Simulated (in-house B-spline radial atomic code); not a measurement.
Ionisation energies with and without relativity, with size and susceptibility from the Dirac run. Dirac energy differences include first-order Breit, QED and recoil terms. NIST's values go from ground level to ground level; the uncertainty of those that are theory runs from under 0.1 % in few-electron ions to several per cent in heavy many-electron ones. Computed with an all-electron radial atomic-structure program (B-spline basis): non-relativistic Hartree-Fock and Dirac-Hartree-Fock, averages of the configuration (point nuclei without relativity, finite nuclei with it).

For ions that NIST doesn't list, the configuration is carried over from the isoelectronic series.

| ion | configuration | configuration after | ionisation non-relativistic (eV) | ionisation Dirac Breit and QED (eV) | tabulated value (eV) | tabulated kind | radius at density 0.001 (bohr) | diamagnetic susceptibility (10⁻⁶ cm³/mol) |
| --- | --- | --- | --- | --- | --- | --- | --- | --- |
| N3+ | [He] 2s2 | [He] 2s1 | 74.98 | 75.02 | 77.4735 | measured | 2.421 | -2.4047 |
| Ne3+ | [He] 2s2 2p3 | [He] 2s2 2p2 | ? | ? | ? | semi-empirical | ? | ? |
| Cl3+ | [Ne] 3s2 3p2 | [Ne] 3s2 3p1 | 51.45 | 51.44 | 53.24 | semi-empirical | 3.059 | -9.1835 |
| Te3+ | [Kr] 4d10 5s2 5p1 | [Kr] 4d10 5s2 | 35.81 | 36.04 | 37.4155 | measured | 3.648 | -26.229 |
| Gd3+ | [Xe] 4f7 | [Xe] 4f6 | 44.45 | 39.68 | 44.44 | semi-empirical | 3.241 | -27.799 |
| Ho3+ | [Xe] 4f10 | [Xe] 4f9 | 46.33 | 40.96 | 42.52 | semi-empirical | 3.147 | -26.537 |
| Er3+ | [Xe] 4f11 | [Xe] 4f10 | ? | ? | ? | semi-empirical | ? | ? |
| Yb3+ | [Xe] 4f13 | [Xe] 4f12 | 47.78 | 41.74 | 43.61 | semi-empirical | 3.063 | -25.371 |
| Lu3+ | [Xe] 4f14 | [Xe] 4f13 | 48.18 | 41.91 | 45.249 | semi-empirical | 3.037 | -25.004 |
| Pt3+ | [Xe] 4f14 5d7 | [Xe] 4f14 5d6 | ? | ? | ? | tabulated theory | ? | ? |
| Mt3+ | [Rn] 5f14 6d5 7s1 | [Rn] 5f14 6d5 | 29.59 | 37.42 | - | - | 3.75 | -44.097 |

(1) Fill in the row of Ne3+.

(2) Fill in the row of Er3+.

(3) Fill in the row of Pt3+.

Answers

(1) ionisation non-relativistic (eV): 93.30; ionisation Dirac Breit and QED (eV): 93.29; tabulated value (eV): 97.19; radius at density 0.001 (bohr): 2.155; diamagnetic susceptibility (10⁻⁶ cm³/mol): -2.8975.

(2) ionisation non-relativistic (eV): 46.86; ionisation Dirac Breit and QED (eV): 41.27; tabulated value (eV): 42.42; radius at density 0.001 (bohr): 3.118; diamagnetic susceptibility (10⁻⁶ cm³/mol): -26.137.

(3) ionisation non-relativistic (eV): 45.46; ionisation Dirac Breit and QED (eV): 44.08; tabulated value (eV): 43; radius at density 0.001 (bohr): 3.304; diamagnetic susceptibility (10⁻⁶ cm³/mol): -29.516.

Time and hardware: 44 timed runs behind this needed 0.02 to 2.1 s of wall time each (median 0.25 s), on one thread (processor not recorded).
